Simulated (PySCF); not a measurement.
## Fine-structure interval of Fr⁶⁸⁺ by level of theory

Fr⁶⁸⁺ [Ar] 3d1 [3d3/2^1, M_J = 3/2] → Fr⁶⁸⁺ [Ar] 3d1 [3d5/2^1, M_J = 5/2], as a difference of total energies. Computed with PySCF 2.14 in an uncontracted even-tempered set (15 s from 24 bohr⁻², ratio 2.8; 13 p from 31 bohr⁻², ratio 2.8; 8 d from 31 bohr⁻², ratio 2.8; 3 f from 95 bohr⁻², ratio 3), with the two-component X2C-1e Hamiltonian. Correlated levels: [Ne] frozen; the 76 highest virtual spinors dropped. "Screened" scales the spin-orbit matrix elements by Boettger's factors to mimic the two-electron term; Breit and QED terms are absent.

```csv
method,fine-structure interval (cm⁻¹)
GHF (screened spin-orbit),1335300
GMP2 (screened spin-orbit),1336400
GHF (bare spin-orbit),1511300
```
